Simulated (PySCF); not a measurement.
Species: C4HF3O.
Bonds: O1–C2 (double), C2–C3, C3–C4 (triple), C4–C5, C5–F6, C5–F7, C5–F8. Hydrogens: H9 on C2.

Method used: PySCF 2.14.0, PBE0-D3(BJ)/def2-SVP geometry optimisation, gas phase.

Problem. What internal coordinates does the optimisation give?

Solution. 
| bond | length (pm) | order |
| --- | --- | --- |
| O1=C2 | 120.1 | double |
| C2–C3 | 145.5 | single |
| C3≡C4 | 121.1 | triple |
| C4–C5 | 147.2 | single |
| C5–F6, C5–F7, C5–F8 | 133.0 | single |
| C2–H9 | 111.6 | single |

Bonds in one row agree within 1 pm and their mean is given. Orders are formal, as drawn. A selection of angles:
| angle | degrees |
| --- | --- |
| O1–C2–C3 | 123.4 |
| C2–C3–C4 | 178.5 |
| C3–C4–C5 | 179.5 |
| C4–C5–F6 | 110.5 |
| F6–C5–F7 | 108.4 |

The C–C distances run from 1.211 Å (C3≡C4, drawn triple) to 1.472 Å (C4–C5, drawn single), a spread of 0.261 Å. All 3 C–F bonds measure 1.329 to 1.331 Å.

Point group: Cs (tolerance 0.08 Å). Stationary, but not proved a minimum.

The PBE0-D3(BJ)/def2-SVP geometry optimisation behind this (9 atoms in its input) took 71 s on one thread of Arm Neoverse N1, with a peak memory of 0.48 GiB. The host was shared with other jobs, which can slow a run.
